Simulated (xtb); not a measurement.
H₈Al₂N₂, singlet, geometry from GFN2-xTB (such geometries of metal compounds can be far from the true shape); GFN2-xTB (xtb 6.7.1).

Starting point, a job that works:

xtb was given this input:
```
$ xtb mol.xyz --gfn 2 --chrg 0 --uhf 0 --json

# file mol.xyz
12

Al     1.39949262    -0.05426452    -0.08274767
Al    -1.40111395     0.05296653    -0.04945354
N      0.05337804     1.37265643     0.06906683
H      0.07660763     2.17480882    -0.56043430
H      0.07974619     1.76790285     1.01410143
H      2.23319363    -0.07263054     1.22511740
H      2.02818604    -0.09276494    -1.49292128
N     -0.05133783    -1.37102310     0.09728935
H     -0.08980404    -2.18537348    -0.51558383
H     -0.05442858    -1.74763430     1.05026356
H     -2.20249696     0.09720542     1.27784972
H     -2.06420809     0.06392672    -1.44427014
```

It converges to -12.16382 Eh.

Edit:
```diff
-Al    -1.40111395     0.05296653    -0.04945354
+AI   -1.40111395    0.05296653   -0.04945354
```

**Question.** Predict the outcome of the edited job.

**Answer.** The element symbol of atom 2 was typed as AI. The program stops before any SCF cycle: `-1- Error: Cannot map symbol to atomic number`.

Edit:
```diff
-$ xtb mol.xyz --gfn 2 --chrg 0 --uhf 0 --json
+$ xtb mol.xyz --gfn 3 --chrg 0 --uhf 0 --json
```

**Question.** Predict the outcome of the edited job.

**Answer.** --gfn 3 names no method. The program accepts it and gives the same energy as the correct input, -12.16382 Eh, so here the slip does no harm.

Edit:
```diff
 12
-
```

**Question.** What does the program do after this edit?

**Answer.** The XYZ file lacks its comment line. The program stops before any SCF cycle: `-1- Error: Atom number missmatch in xyz file`.

Edit:
```diff
-$ xtb mol.xyz --gfn 2 --chrg 0 --uhf 0 --json
+$ xtb mol.xyz --gfn 2 --chrg 0 --uhf 0 --gnf2 --json
```

**Question.** Predict the outcome of the edited job.

**Answer.** An option is misspelt. The program ignores the option; the run is otherwise unchanged.
